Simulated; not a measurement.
Values are calculated unless marked as measured or tabulated.
Exchange energies: the exact (Fock) value of the Kohn-Sham orbitals and density-functional approximations, as 100 (|E| - |E exact|)/|E exact|, negative where the magnitude is too small. Species: Se+ [Ar] 3d10 4s2 4p3; No [Rn] 5f14 7s2. Level of theory: non-relativistic Kohn-Sham, LDA (Slater exchange, Perdew-Wang correlation), spin-polarised, spherical densities, point nucleus (a radial shooting solver on a logarithmic mesh with Libxc functionals). Every spin shell is full or empty, so the densities are truly spherical. Functionals are evaluated on that one density, not self-consistently.

\begin{tabular}{lrr}
functional & Se+ & No \\ \hline
exact (hartree) & -85.1421 & -511.608 \\
LDA & -5.57 & -3.35 \\
PBE & -0.32 & -0.28 \\
PBEsol & -2.48 & -1.58 \\
WC & -0.90 & -0.51 \\
AM05 & -5.10 & -3.20 \\
SOGGA & -2.50 & -1.58 \\
APBE & +0.53 & +0.24 \\
SCAN & +0.31 & +0.03 \\
r2SCAN & +0.04 & -0.21 \\
MS2 & -0.34 & -0.64 \\
MVS & +0.09 & +0.05 \\
\end{tabular}

Timing: of two timed runs behind this, the shorter took 0.26 s of wall time and the longer 0.51 s, on one thread (processor not recorded).
